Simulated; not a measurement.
The numbers below are computed, except where a source is named.
The rutherfordium ion Rf10+, 94 electrons, occupied as [Rn] 5f8. Code: a radial shooting solver on a logarithmic mesh with Libxc functionals. Model: scalar-relativistic Kohn-Sham, exchange-only LDA, spin-polarised, spherical densities, point nucleus; open shells are filled with parallel spins first (spin-orbit coupling, left out, can overturn this in heavy ions). Some entries of the table are withheld. Estimate them.

orbital  occ.  eigenvalue (Ry)  <r^2> (bohr^2)
1s down     1        -11640.71       0.0001799
1s up       1        -11640.71       0.0001799
2s up       1        -2298.315        0.002646
2s down     1        -2298.308        0.002646
2p up       3        -1806.993        0.002579
2p down     3        -1806.987        0.002578
3s up       1        -612.1864         0.01707
3s down     1        -612.0870         0.01707
3p up       3        -479.6754         0.01951
3p down     3        -479.5691         0.01951
3d up       5        -387.6206         0.01646
3d down     5        -387.5327         0.01646
4s up       1        -176.5668         0.07689
4s down     1        -176.4928         0.07689
4p up       3        -133.5838         0.09394
4p down     3        -133.5143         0.09390
4d up       5        -98.52498          0.1013
4d down     5        -98.44752          0.1012
4f up       7        -64.02343         0.09388
4f down     7        -63.91763         0.09376
5s up       1        -52.03483          0.3045
5s down     1        -51.73176          0.3034
5p up       3        -37.93701          0.3961
5p down     3        -37.57275          0.3949
5d up       5        -25.46467          0.5111
5d down     5        -25.07257          0.5108
6s up       1        -17.33360           1.216
6s down     1        -17.04030           1.233
5f up       7              (1)          0.7659
5f down     1              (2)          0.7768
6p up       3              (3)           1.688
6p down     3              (4)           1.719
6d up       0         -9.40135           2.487
6d down     0         -9.27381           2.542
7s up       0              (5)           4.181
7s down     0              (6)           4.240

Answer. 
(1) 5f up eigenvalue (Ry): -13.71575
(2) 5f down eigenvalue (Ry): -13.33605
(3) 6p up eigenvalue (Ry): -13.18977
(4) 6p down eigenvalue (Ry): -12.98021
(5) 7s up eigenvalue (Ry): -8.17396
(6) 7s down eigenvalue (Ry): -8.10579

Time and hardware: the calculation behind this took 0.46 s of wall time on one thread (processor not recorded).
